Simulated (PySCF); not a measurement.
Lowest triplet excitation (TDA) (eV) of eight compounds of closed-shell metals: TDA-PBE beside TDA-PBE0, computed with PySCF for isolated molecules in the bases named; differences from unrounded values. The eight are the first of their class met in an unordered collection, after screening for sound electronic states; none was chosen by its value. Each molecule has one DFT geometry for both levels.

```csv
molecule,basis,TDA-PBE0,TDA-PBE,difference
"Al(Cl)(Me)(SMe) (C2H6AlClS), SMILES C[S][Al]([CH3])[Cl]",def2-SVPD,4.80,…,…
"AlClH2Se2, SMILES [SeH][Al]([SeH])[Cl]",def2-SVPD,4.63,4.19,-0.44
"Al(AsH2)(Me)2 (C2H8AlAs), SMILES [CH3][Al]([CH3])[AsH2]",def2-SVPD,4.09,3.77,-0.31
"Br2GaH2N, SMILES [NH2][Ga]([Br])[Br]",def2-SVPD,4.86,…,…
"Al(Br)(vinyl)(NH2) (C₂H₅AlBrN), SMILES C=[CH][Al]([NH2])[Br]",def2-SVPD,3.98,…,…
"Al(H)(OMe)2 (C2H7AlO2), SMILES C[O][AlH][O]C",def2-SVPD,6.21,5.39,-0.81
"CH5ClGaN, SMILES [CH3][Ga]([NH2])[Cl]",def2-SVPD,5.32,4.82,-0.50
"Ga2(mu-Cl)2(H)4 (Cl₂Ga₂H₄), SMILES [Cl][GaH2].[Cl][GaH2] (of the two monomers; the molecule is their bridged dimer), neutral, multiplicity 1",def2-SVPD,5.85,5.20,-0.66
```

### Question
Complete the blanks. (The exact figures need the calculation; the answer reports its results.)

### Answer

- Al(Br)(vinyl)(NH2) (C₂H₅AlBrN), SMILES C=[CH][Al]([NH2])[Br], TDA-PBE: 3.94
- Al(Br)(vinyl)(NH2) (C₂H₅AlBrN), SMILES C=[CH][Al]([NH2])[Br], difference: -0.04
- Br2GaH2N, SMILES [NH2][Ga]([Br])[Br], TDA-PBE: 4.16
- Br2GaH2N, SMILES [NH2][Ga]([Br])[Br], difference: -0.70
- Al(Cl)(Me)(SMe) (C2H6AlClS), SMILES C[S][Al]([CH3])[Cl], TDA-PBE: 4.34
- Al(Cl)(Me)(SMe) (C2H6AlClS), SMILES C[S][Al]([CH3])[Cl], difference: -0.46

TDA-PBE lies below TDA-PBE0 in 8 and above it in 0 of the eight; the mean signed difference is -0.49 and the largest -0.81 eV.
